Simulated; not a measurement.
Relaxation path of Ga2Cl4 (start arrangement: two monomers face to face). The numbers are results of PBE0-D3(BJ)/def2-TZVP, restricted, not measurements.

```xyz
6

Ga     0.0000     0.0000    -1.7200
Ga     0.0000     0.0000     1.7200
Cl     2.2400     0.0000    -1.7200
Cl    -2.2400     0.0000    -1.7200
Cl     0.0000     2.2400     1.7200
Cl     0.0000    -2.2400     1.7200
```
Charge 0, spin multiplicity 1.

Energy above the end point at the optimiser's evaluations (trial steps that it rejected included):

```csv
evaluation,kcal/mol
1,88.17
2,65.36
3,38.03
4,21.00
5,8.14
6,1.77
7,0.37
8,0.05
9,0.00
```

Distances along the way (Å):

```
evaluation  Ga1–Ga2
----------  -------
1              3.44
2              3.05
4              2.27
5              2.36
7              2.48
9              2.44
```

Outcome: the atoms rearrange to a network that is three-dimensional, 5 bonds (4 Cl with 1 neighbour, 2 Ga with 3 neighbours), SMILES [Cl][Ga]([Cl])[Ga]([Cl])[Cl]; very flat minimum (lowest mode 11 cm⁻¹; its symmetry is not resolved) (D2d).
